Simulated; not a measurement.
Cf, configuration [Rn] 5f9 7s2 7p1 (not the ground configuration).

All-electron calculation, scalar-relativistic Kohn-Sham, LDA (Slater exchange, Perdew-Wang correlation), spin-polarised, spherical densities, finite nucleus; open shells are filled with parallel spins first (spin-orbit coupling, left out, can overturn this in heavy ions); Fermi nuclear charge, rms radius 5.84 fm (estimated from 0.836 A^(1/3) + 0.57 fm). Program: a radial shooting solver on a logarithmic mesh with Libxc functionals.

Energy parts (hartree):
total: -32896.9892
kinetic: 39751.1678
electron-nucleus: -84250.6142
Hartree: 12116.3446
exchange-correlation: -513.8875

Orbitals (lengths in bohr, moments of r in powers of bohr; <r^-3> diverges for s and p1/2; r(max) is where P^2 peaks; r(90%) holds 90 % of the orbital's charge):
orbital  occ.  eigenvalue (hartree)   <1/r>  <r^-3>  r(90%)    r(max)
1s up       1             -4975.703   137.9       -  0.0231  0.007219
1s down     1             -4975.703   137.9       -  0.0231  0.007219
2s up       1             -953.9328   32.56       -  0.0815   0.04373
2s down     1             -953.9312   32.56       -  0.0815   0.04373
2p up       3             -774.3498   26.20   62400  0.0809   0.03807
2p down     3             -774.3483   26.20   62400  0.0809   0.03807
3s up       1             -245.8732   11.93       -   0.198    0.1243
3s down     1             -245.8492   11.93       -   0.198    0.1243
3p up       3             -196.7434   10.16   15520   0.210    0.1287
3p down     3             -196.7183   10.16   15520   0.210    0.1287
3d up       5             -158.0549   9.354    1622   0.198    0.1055
3d down     5             -158.0344   9.354    1622   0.198    0.1055
4s up       1             -65.06225   5.228       -   0.413    0.2758
4s down     1             -65.04448   5.227       -   0.413    0.2759
4p up       3             -49.04762   4.518    4221   0.453    0.2979
4p down     3             -49.03108   4.518    4220   0.453    0.2980
4d up       5             -34.33266   4.078   407.1   0.479    0.3004
4d down     5             -34.31442   4.079   407.1   0.479    0.3004
4f up       7             -19.25387   3.741   93.38   0.485    0.2574
4f down     7             -19.22859   3.742   93.39   0.485    0.2575
5s up       1             -15.08390   2.411       -   0.830    0.5634
5s down     1             -15.00801   2.416       -   0.829    0.5629
5p up       3              -9.96864   2.057    1076   0.947    0.6296
5p down     3              -9.87520   2.062    1082   0.946    0.6287
5d up       5              -4.98054   1.725   86.69    1.12    0.7039
5d down     5              -4.87393   1.728   87.21    1.12    0.7025
5f up       7              -0.45135   1.178   10.32    1.80    0.8659
5f down     2              -0.34978   1.162   10.09    1.86    0.8657
6s up       1              -2.35002   1.033       -    1.82     1.179
6s down     1              -2.25652   1.025       -    1.84     1.182
6p up       3              -1.12796  0.8053   171.8    2.33     1.423
6p down     3              -1.06054  0.7926   164.7    2.36     1.434
7s up       1              -0.23795  0.3576       -    5.13     3.007
7s down     1              -0.21678  0.3537       -    5.19     3.038
7p up       1              -0.08057  0.2380   11.78    7.72     4.352
7p down     0              -0.06373  0.2298   10.98    8.16     4.446

The highest occupied level is 7p up at -2.193 eV. Spin moment in Bohr magnetons: 6. The density falls to 0.001 e/bohr^3 at r = 5.41 bohr.

The run behind this took 0.33 s of wall time on one thread (processor not recorded).
